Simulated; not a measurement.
Th III, 88 electrons, occupied as [Rn] 5f1 6d1. Method: scalar-relativistic Kohn-Sham, HCTH/407, spin-polarised, spherical densities, finite nucleus; open shells are filled with parallel spins first (spin-orbit coupling, left out, can overturn this in heavy ions); Fermi nuclear charge, rms radius 5.7848 fm; computed with a radial shooting solver on a logarithmic mesh with Libxc functionals.

Local quantities along the radius. ELF = 1/(1 + alpha^2) is the electron localisation function; alpha = (tau - tau_W)/tau_unif compares the Pauli kinetic energy density with that of the uniform gas (summed over spins); 4 pi r^2 rho is in e/bohr; r v_xc is r times the local exchange-correlation potential of spin up (hartree bohr). tau is taken from the large components.

r (bohr),ELF,alpha,4 pi r^2 rho,r v_xc
0.0005586,1.000,0.01789,8.775,-0.09222
0.0007631,1.000,0.01945,13.60,-0.09883
0.001034,1.000,0.02170,20.52,-0.1188
0.001413,0.999,0.02518,30.71,-0.1511
0.001915,0.999,0.03046,44.35,-0.1920
0.002616,0.998,0.03933,62.48,-0.2426
0.003545,0.997,0.05441,83.38,-0.2993
0.004844,0.993,0.08384,105.4,-0.3627
0.006564,0.980,0.1440,122.3,-0.4246
0.008968,0.924,0.2878,129.1,-0.4790
0.01215,0.721,0.6213,123.5,-0.5098
0.0166,0.405,1.212,114.3,-0.5281
0.0225,0.357,1.343,120.5,-0.6209
0.03074,0.595,0.8252,150.6,-0.7590
0.042,0.743,0.5874,175.4,-0.8941
0.05692,0.586,0.8413,160.1,-0.9572
0.07776,0.350,1.361,138.9,-1.004
0.1054,0.586,0.8401,160.9,-1.180
0.144,0.680,0.6861,155.8,-1.314
0.1951,0.323,1.447,106.1,-1.242
0.2666,0.558,0.8897,114.1,-1.449
0.3613,0.701,0.6534,105.7,-1.592
0.4936,0.354,1.351,52.67,-1.351
0.6689,0.523,0.9559,36.98,-1.380
0.9139,0.600,0.8159,25.43,-1.377
1.239,0.349,1.367,12.72,-1.185
1.692,0.600,0.8160,7.946,-1.196
2.312,0.594,0.8260,3.726,-1.074
3.133,0.195,2.032,0.9858,-0.7339
4.28,0.027,6.054,0.1587,-0.2959
5.8,0.003,18.38,0.01746,-0.4464
7.924,0.000,105.7,0.0008425,-0.3846

On this mesh the ELF has minima near r = 0.019, 0.078, 0.20, 0.57, 1.2 bohr, which separate the shells, and maxima near 0.042 (0.74), 0.12 (0.70), 0.31 (0.70), 0.78 (0.66), 2.0 (0.67).

Run time: the calculation behind this took 0.42 s (wall time) on one thread (processor not recorded).
